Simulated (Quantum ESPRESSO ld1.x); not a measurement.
Initial-state core-level shifts of the mendelevium ion Md+ when its valence configuration changes from [Rn] 5f13 7s1. Calculated with ld1.x of Quantum ESPRESSO 7.5: scalar-relativistic Kohn-Sham, LDA (Slater exchange, Perdew-Zunger correlation), spin-polarised, spherical densities, point nucleus; open shells are filled with parallel spins first. Shifts are changes of the shell-averaged eigenvalues in eV (positive: less bound).

| valence | 3s | 4p | 6s | 6p |
|---|---|---|---|---|
| 5f13 6d0.5 7s0.5 | +0.415 | +0.416 | +0.475 | +0.443 |
| 5f14 | +6.291 | +6.280 | +5.009 | +4.090 |
| 5f12 7s1 7p1 | -9.115 | -9.073 | -7.274 | -6.129 |
| 5f13 6d1 | +0.789 | +0.791 | +0.907 | +0.847 |
| 5f12 6d1 7p1 | -7.838 | -7.797 | -5.908 | -4.873 |
| 5f12.5 6d0.5 7s1 | -3.014 | -2.995 | -2.100 | -1.612 |
| 5f12 6d2 | -5.005 | -4.960 | -2.953 | -2.043 |
| 5f11 6d1 7p2 | -17.279 | -17.157 | -12.944 | -10.675 |
| 5f12.5 7s1 7p0.5 | -4.464 | -4.449 | -3.626 | -3.075 |

Timing: 10 timed runs behind this needed 1 to 2.2 s of wall time each (median 1.2 s), on one thread (processor not recorded).
